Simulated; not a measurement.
Someone proposes this structure and relaxes it. Ge2H4, start arrangement: direct bond, ends eclipsed.

```xyz
6

Ge     0.0000     0.0000    -1.2000
Ge     0.0000     0.0000     1.2000
H      1.3077     0.0000    -1.9550
H     -1.3077     0.0000    -1.9550
H      1.3077     0.0000     1.9550
H     -1.3077     0.0000     1.9550
```
Charge 0, spin multiplicity 1.

### Question
Where does a relaxation with PBE/def2-TZVP, restricted take it?

### Answer
After 5 energy evaluations the energy has fallen by 5.23 kcal/mol and the network of the start is kept, and the end is planar, 5 bonds (2 Ge with 3 neighbours). The end point (D2h): first-order saddle, 369i cm⁻¹. The lowest imaginary mode moves mainly H4, H3, H6, H5. The symmetry of the start probably held the run here.
Followed downhill from there, the structure relaxes by a further 4.03 kcal/mol and now the bonds are those of the previous point: three-dimensional, 5 bonds (2 Ge with 3 neighbours) (now against before: Ge–Ge 2.30 against 2.23 Å; sorted bond angles differing by up to 8°; H–Ge–Ge–H torsions 52/180° against 0/180°). The end point (C2h): minimum.

Final geometry:
```xyz
6

Ge     0.0000     0.2185    -1.1287
Ge     0.0000    -0.2185     1.1287
H      1.2586    -0.2608    -1.9058
H     -1.2586    -0.2608    -1.9058
H      1.2586     0.2608     1.9058
H     -1.2586     0.2608     1.9058
```

Bonds are judged by distance (1.2 times the sum of covalent radii, 1.32 for bridging hydrogen, 1.5 where pieces are held stiffly; atoms across a flat four-ring of two O, N, S or halogen bridges, and doubly bridged s-block atoms, are not joined).
